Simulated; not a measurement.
Input (CCSDT/cc-pVDZ):

Input:
```yaml
crystal:
  periodic: [false, false, false]
  atoms:
    - {symbol: N, position_ang: [-0.00000000, -0.00000000, -1.26217169]}
    - {symbol: C, position_ang: [-0.00000000, -0.00000000, -0.04055002]}
    - {symbol: O, position_ang: [0.00000000, 0.00000000, 1.13481274]}
basis:
  gaussian:
    orbitals: cc-pVDZ
magnetization: {spin_polarized: true, initial_magnetization: 1}
correlation: {method: ccsdt, electrons: outside_noble_gas}
```

Output:

```
Functional definition: HF
integrals: 0.02 GiB planned
720 factors; integrals over basis functions are off by at most 1.6e-7 eV
mean field: 0.10 GiB planned
mean field evaluation 1: about -4546.3884 eV, gradient 1.9e1 eV
mean field evaluation 2: about -4546.3931 eV, gradient 1.9e1 eV
mean field evaluation 4: about -4548.1193 eV, gradient 2.7e0 eV
mean field evaluation 8: about -4548.2238 eV, gradient 3.1e-1 eV
mean field evaluation 16: about -4547.6145 eV, gradient 1.2e1 eV
mean field evaluation 32: about -4542.5937 eV, gradient 2.0e1 eV
mean field evaluation 64: about -4548.2295 eV, gradient 1.8e-1 eV
mean field evaluation 96: about -4548.2301 eV, gradient 1.5e-1 eV
mean field evaluation 128: about -4548.2298 eV, gradient 1.9e-1 eV
mean field -4548.23130298 eV, -167.1444174827 hartree, gradient 8.7e-6 eV, S^2 0.845765; 5 other end points of the search recorded, 0 dependent functions left out
determinant -4548.23130298 eV, -167.1444174827 hartree, with singles and doubles -4560.07808844 eV, -167.5797788181 hartree
determinant -4545.22933437 eV, -167.0340971709 hartree, with singles and doubles -4557.13636259 eV, -167.4716723871 hartree
3 core orbitals not correlated
reference -4548.23130298 eV, -167.1444174827 hartree; 8, 7 occupied and 31, 32 virtual orbitals, 720 factors
second order -11.31559580 eV of doubles, -0.00000000 eV of singles
coupled cluster: 0.32 GiB planned
cycle   1  -11.27242273 eV  change    4.3e-2 eV  update   1.2e-1
cycle   2  -11.88637194 eV  change   -6.1e-1 eV  update   6.6e-2
cycle   3  -12.35031555 eV  change   -4.6e-1 eV  update   3.3e-2
cycle   4  -12.36086260 eV  change   -1.1e-2 eV  update   1.4e-2
cycle   5  -12.32281135 eV  change    3.8e-2 eV  update   7.2e-3
cycle   6  -12.32980830 eV  change   -7.0e-3 eV  update   3.2e-3
cycle   7  -12.33710859 eV  change   -7.3e-3 eV  update   1.8e-3
cycle   8  -12.33617349 eV  change    9.4e-4 eV  update   9.4e-4
cycle   9  -12.33571666 eV  change    4.6e-4 eV  update   5.8e-4
cycle  10  -12.33664348 eV  change   -9.3e-4 eV  update   2.2e-4
cycle  11  -12.33653198 eV  change    1.1e-4 eV  update   1.1e-4
cycle  12  -12.33670285 eV  change   -1.7e-4 eV  update   5.4e-5
cycle  13  -12.33673691 eV  change   -3.4e-5 eV  update   2.4e-5
cycle  14  -12.33673060 eV  change    6.3e-6 eV  update   1.1e-5
cycle  15  -12.33673944 eV  change   -8.8e-6 eV  update   4.9e-6
cycle  16  -12.33674602 eV  change   -6.6e-6 eV  update   2.6e-6
cycle  17  -12.33674626 eV  change   -2.4e-7 eV  update   1.3e-6
coupled cluster: 0.32 GiB planned
Total energy: -4560.56804925 eV, -167.5977845458 hartree
```

It need not be the lowest isomer of its formula.
